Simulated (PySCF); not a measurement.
Ga2(mu-AsH2)2(H)4 (As2Ga2H8), SMILES [GaH2][AsH2].[GaH2][AsH2] (of the two monomers; the molecule is their bridged dimer), neutral, multiplicity 1.

Coordinates come from a PBE-D3(BJ)/def2-SVP optimisation. The isomer is the one that the SMILES or the coordinates give; other isomers of the formula were not compared.

These are CAM-B3LYP/def2-TZVP (PySCF) values and carry that method's errors.

Symmetry labels are those of the subgroup C2 that the program uses (full group C2).

Computed valence orbital energies around the gap with their symmetry:
| orbital | symmetry | energy (eV) |
|---|---|---|
| HOMO−7 | A | -11.73 |
| HOMO−6 | B | -11.61 |
| HOMO−5 | A | -11.11 |
| HOMO−4 | A | -10.33 |
| HOMO−3 | B | -10.06 |
| HOMO−2 | A | -9.77 |
| HOMO−1 | B | -9.02 |
| HOMO | A | -8.26 |
| LUMO | B | -0.29 |
| LUMO+1 | B | 0.13 |
| LUMO+2 | B | 0.96 |
| LUMO+3 | A | 1.20 |
